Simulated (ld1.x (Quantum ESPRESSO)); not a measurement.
## Np (Z = 93), PAW: configuration errors across variants

- Element: neptunium (Np)
- Generator: ld1.x (Quantum ESPRESSO) 7.5
- Type: PAW
- Functional: BLYP
- Relativity: fully relativistic
- Frozen core: [Xe] 4f14 5d10
- Valence charge: 15
- Reference configuration: 5f4 6s2 6p6 6d1 7s0 7p0 (charge +2)
- Partial waves: 6s (bound): rcut 1.80, rcutus 2.00 bohr; 7s (bound, empty): rcut 1.80, rcutus 2.00 bohr; 6p (bound): rcut 2.50, rcutus 3.15 bohr; 7p (bound, empty): rcut 2.50, rcutus 3.15 bohr; 6d (bound): rcut 2.25, rcutus 2.45 bohr; 6d channel at -0.55 Ry: rcut 2.25, rcutus 2.45 bohr; 5f (bound): rcut 1.50, rcutus 2.05 bohr; 5f channel at -0.6 Ry: rcut 1.50, rcutus 2.05 bohr
- Local potential: all-electron potential smoothed inside 2.90 bohr (lloc = -2)
- Core correction: Bessel-smoothed model core inside 1.40 bohr
- Augmentation charge: BESSEL, radius 1.50 bohr

Open shells are filled in proportion to 2j + 1 (rel_dist='average').

All-electron excitation energies from the reference (eV): (1) 5f4 6s2 6p6 6d1 7s2 7p0 -19.066; (2) 5f4 6s2 6p6 6d1 7s1 7p0 -12.319; (3) 5f4 6s2 6p6 6d0 7s0 7p0 18.307; (4) 5f4 6s2 6p5 6d1 7s2 7p0 10.028; (5) 5f4 6s2 6p6 6d0 7s2 7p1 -17.590; (6) 5f4 6s2 6p6 6d1 7s1.5 7p0 -16.350; (7) 5f5 6s2 6p6 6d0 7s2 7p0 -19.787.

1 further variants failed, have other tests or too few solved ones, and are left out.

Errors AE − PS in meV (a dash: test not solved or not reliable):

```tsv
change	(1)	(2)	(3)	(4)	(5)	(6)	(7)	bound ghosts
base	+2.3	+0.6	-0.3	+33	+0.3	+1.6	+45	not determined
all radii but the core radius scaled by about 0.90 (s 1.80, p 2.82, d 2.20, f 1.84 bohr, rcut 1.62/2.24/2.02/1.34); local potential all-electron potential smoothed inside 2.60 bohr (lloc = -2); augmentation BESSEL, radius 1.34 bohr	+5.2	+1.7	+0.1	–	–	–	–	not determined
all radii but the core radius scaled by about 1.12 (s 2.24, p 3.52, d 2.74, f 2.30 bohr, rcut 2.02/2.80/2.52/1.68); local potential all-electron potential smoothed inside 3.24 bohr (lloc = -2); augmentation BESSEL, radius 1.68 bohr	+8.6	+2.3	+2.0	–	–	–	–	not determined
all radii but the core radius scaled by about 1.28 (s 2.56, p 4.02, d 3.14, f 2.62 bohr, rcut 2.30/3.20/2.88/1.92); local potential all-electron potential smoothed inside 3.70 bohr (lloc = -2); augmentation BESSEL, radius 1.92 bohr	–	–	–	–	–	–	–	not determined
```

**Question.** Give the same row for: all radii but the core radius scaled by about 1.39 (s 2.78, p 4.36, d 3.40, f 2.84 bohr, rcut 2.50/3.46/3.12/2.08); local potential all-electron potential smoothed inside 4.02 bohr (lloc = -2); augmentation BESSEL, radius 2.08 bohr.

**Answer.** –, –, –, –, –, –, –; bound ghosts: not determined.

Time and hardware: 5 timed runs behind this took 4.6 to 13 s of wall time each (median 5.9 s), on one thread (processor not recorded).
